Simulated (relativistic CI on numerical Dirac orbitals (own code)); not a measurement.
Cm79+: computed level list

Computed by Dirac-Coulomb-Breit CI, KLI orbitals optimised for each configuration, model QED (radiative potential, 1s self-energy scaled to tabulated hydrogen-like ionisation energies), unscaled Slater integrals (own radial code, finite nucleus).

CI space (outside the closed core [Ne]): 3s2.3p5, 3s2.3p4.3d, 3s.3p6, 3s.3p5.3d, 3s.3p4.3d2, 3p6.3d, 3s2.3p3.3d.4p, 3s2.3p4.4s, 3s.3p4.3d.4s, 3s2.3p4.4p, 3p6.4s, 3s2.3p4.4d, 3p6.4p, 3s2.3p4.4f, 3s.3p5.4s, 3p5.3d.4p, 3s.3p5.4p, 3s.3p5.4d, 3s.3p5.4f, 3s2.3p4.5s, 3s2.3p3.4s.4p, 3s2.3p4.5p, 3s2.3p4.5d, 3s2.3p4.5f, 3s2.3p4.5g, 3s.3p4.4s2, 3s.3p5.5s, 3s2.3p4.6s, 3s2.3p3.3d2, 3s2.3p2.3d3, 3s.3p3.3d3, 3s2.3p2.3d2.4s, 3s2.3p2.3d2.4p, 3s2.3p2.3d2.4d, 3p5.3d2, 3p4.3d3, 3p4.3d2.4s, 3p4.3d2.4p, 3p4.3d2.4d, 3s2.3p3.3d.4s, 3s.3p3.3d2.4s, 3s2.3p2.3d.4s2, 3s2.3p2.3d.4s.4p, 3s2.3p2.3d.4s.4d, 3p5.3d.4s, 3p4.3d.4s2, 3p4.3d.4s.4p, 3p4.3d.4s.4d, 3s2.3p3.4s2, 3s.3p3.3d.4s2, 3s2.3p2.4s2.4p, 3s2.3p2.4s2.4d, 3s2.3p3.4p2, 3s2.3p2.3d.4p2, 3s.3p3.3d.4p2, 3s2.3p2.4s.4p2, 3s2.3p2.4p3, 3s2.3p2.4p2.4d. Double excitations out of closed p, d and f shells are left out; levels of such configurations are missing from the list, as are those of other unlisted configurations, and high levels can miss mixing partners. These lack a partner that the ground configuration has and come out too high: 3s2.3p4.4f, 3s.3p5.4p, 3s.3p5.4d, 3s.3p5.4f, 3s2.3p4.5s.

The lowest level is 3s2.3p5 2P°_3/2, with 100 % of that term; Hund's rules for 3s2.3p5 give 2P° with J = 3/2, in agreement.

```
No.  Configuration  Term     J   E (Ry)    %  Next component (%)  Landé g  Lifetime (s)
  1        3s2.3p5   2P°   3/2   0.0000  100                        1.310              
  2     3s2.3p4.3d    2D   3/2  24.3648   34               34 4D    1.160      1.75e-10
  3     3s2.3p4.3d    4D   5/2  25.0843   32               28 2F    1.134      6.53e-11
  4     3s2.3p4.3d    4P   1/2  25.1655   53               24 2P    1.783      2.10e-11
  5     3s2.3p4.3d    2F   7/2  25.2316   38               29 2G    1.085      2.08e-02
  6     3s2.3p4.3d    2D   3/2  27.3789   65               19 4F    0.817      1.24e-10
  7     3s2.3p4.3d    2F   7/2  43.8555   49               41 4D    1.234      1.04e-08
  8     3s2.3p4.3d    4F   9/2  44.0009   67               33 2G    1.238      1.07e-08
  9     3s2.3p4.3d    2P   1/2  45.0116   63               21 2S    1.073      2.03e-12
 10     3s2.3p4.3d    2D   5/2  47.0769   56               21 4P    1.192      7.97e-10
 11     3s2.3p4.3d    2P   3/2  47.7798   44               33 2D    1.194      5.15e-13
 12     3s2.3p4.3d    2D   5/2  48.1870   63               18 4D    1.189      3.68e-13
 13    3s2.3p3.3d2   4F°   3/2  50.2735   28              25 2D°    0.885      2.86e-11
 14    3s2.3p3.3d2   2F°   5/2  50.9729   24              23 4F°    0.967      1.98e-11
 15    3s2.3p3.3d2   2G°   7/2  51.0358   26              21 2F°    1.014      4.26e-11
 16    3s2.3p3.3d2   4D°   1/2  51.0375   48              28 2P°    0.213      1.19e-11
 17    3s2.3p3.3d2   2P°   3/2  53.7525   23              20 2D°    1.326      2.12e-11
 18    3s2.3p3.3d2   4G°   9/2  69.4013   33              17 2G°    1.157      4.57e-11
 19    3s2.3p3.3d2   2F°   7/2  69.9354   22              22 4F°    1.192      6.02e-12
 20    3s2.3p3.3d2   4D°   3/2  71.1274   34              19 2D°    1.075      1.13e-12
 21    3s2.3p3.3d2   2F°   5/2  71.1641   24              18 4D°    1.131      1.18e-12
 22    3s2.3p3.3d2   4P°   1/2  71.1739   41              22 2S°    1.600      1.24e-12
 23    3s2.3p3.3d2   2H°  11/2  71.2277   42              31 4G°    1.120      9.82e-11
 24    3s2.3p3.3d2   4D°   5/2  71.2361   27              18 4P°    1.344      4.06e-12
 25    3s2.3p3.3d2   2F°   7/2  71.7778   31              28 2G°    1.085      1.37e-12
 26    3s2.3p3.3d2   2G°   7/2  73.0206   24              21 2F°    1.104      4.60e-13
 27    3s2.3p3.3d2   2D°   5/2  73.0514   26              20 4F°    1.171      4.83e-13
 28    3s2.3p3.3d2   2P°   3/2  73.4576   23              17 4P°    1.301      4.53e-13
 29    3s2.3p3.3d2   2G°   9/2  73.6193   39              25 2H°    1.066      4.14e-13
 30    3s2.3p3.3d2   2D°   3/2  74.3883   26              25 4F°    1.058      6.02e-13
```

Energies count from the lowest computed level; ° marks odd parity; lifetimes are radiative, by E1, M1, E2, M2, E3 decay to levels of this space only.

The mean weight of the leading LS term, summed over parents, in these 30 levels is 40 %, and that of the leading jj configuration (from the same eigenvectors) 99 %, so jj coupling describes them better and the LS labels are nominal.

At this charge energies of transitions that change n are usually good to better than 1 %, and those within a shell (Δn = 0) to a few per cent.

LS names give the leading component of a level, which can be under half, so a name can repeat, a term be missing and a line seem to break the LS rules.

Timing: the calculation behind this took 13 s (wall time) on one thread of Intel Xeon Platinum 8488C (Sapphire Rapids). The host was shared, so the time is rough.
